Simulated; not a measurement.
The lawrencium ion Lr+ inside a hard spherical wall (all orbitals vanish at R), configuration held at [Rn] 5f14 7s2 and not refilled when levels cross. Method: scalar-relativistic Kohn-Sham, LDA (Slater exchange, VWN5 correlation), spin-polarised, spherical densities, finite nucleus; Fermi nuclear charge, rms radius 5.95 fm (estimated from 0.836 A^(1/3) + 0.57 fm); computed with a radial shooting solver on a logarithmic mesh with Libxc functionals. Eigenvalues in eV for spin up, with the zero of energy where the potential of the charges vanishes at infinity; a dash marks a level that is unbound or too diffuse for the functional's potential to be trusted. A positive occupied level is held by the wall or, in an anion where self-interaction has pushed it up, behind a barrier. The pressure on the wall is -dE/dV.

R (bohr)  E (hartree)  kinetic (hartree)    e(6s)    e(6p)    e(5f)    e(7s)  e(6d, empty)  e(7p, empty)  pressure (GPa)
free      -37474.0719          46563.692  -79.036  -38.109  -19.986  -11.742        -8.365        -6.090               0
20        -37474.0719          46563.692  -79.036  -38.109  -19.986  -11.742        -8.365        -6.090        < 0.0001
15        -37474.0719          46563.692  -79.036  -38.109  -19.986  -11.742        -8.365        -6.090        < 0.0001
7         -37474.0648          46563.769  -78.784  -37.865  -19.735  -11.490        -8.110        -5.194           0.490
6         -37474.0427          46563.944  -78.325  -37.425  -19.278  -10.923        -7.615        -3.779            2.61
5         -37473.9579          46564.474  -77.255  -36.416  -18.204   -9.189        -6.316        -0.116            14.5
3         -37471.7486          46575.285  -66.758  -26.170   -6.874   19.440         9.999        45.474            1100
2         -37454.8948          46645.021  -28.035   21.553   35.294   152.83        80.113        215.53           27600

Timing: 8 timed runs behind this took 0.3 to 0.39 s of wall time each (median 0.35 s), on one thread (processor not recorded).
